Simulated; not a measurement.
Results of a calculation; reference values are marked as such.
All-electron atom: He+ in 2p1 (not the ground configuration).

Level of theory: scalar-relativistic Kohn-Sham, r2SCAN, spin-polarised, spherical densities, finite nucleus; open shells are filled with parallel spins first; meta-GGA in the generalised Kohn-Sham scheme; Gaussian nuclear charge, rms radius 1.6755 fm (a radial shooting solver on a logarithmic mesh with Libxc functionals).

Energy parts (eV):
part                   energy
total                 -13.079
kinetic                12.835
electron-nucleus      -26.428
Hartree                 4.815
exchange-correlation   -4.300

Orbitals (lengths in bohr, moments of r in powers of bohr; r(90%) holds 90 % of the orbital's charge):
orbital,occ.,eigenvalue (eV),r(90%)
1s up,0,-48.1930,1.38
2p up,1,-9.8790,4.08

The highest occupied level is 2p up at -9.879 eV. The configuration is held as typed, so some empty levels lie below it. The density falls to 0.001 e/bohr^3 at r = 3.66 bohr.

Timing: the run behind this took 0.06 s (wall time) on one thread (processor not recorded).
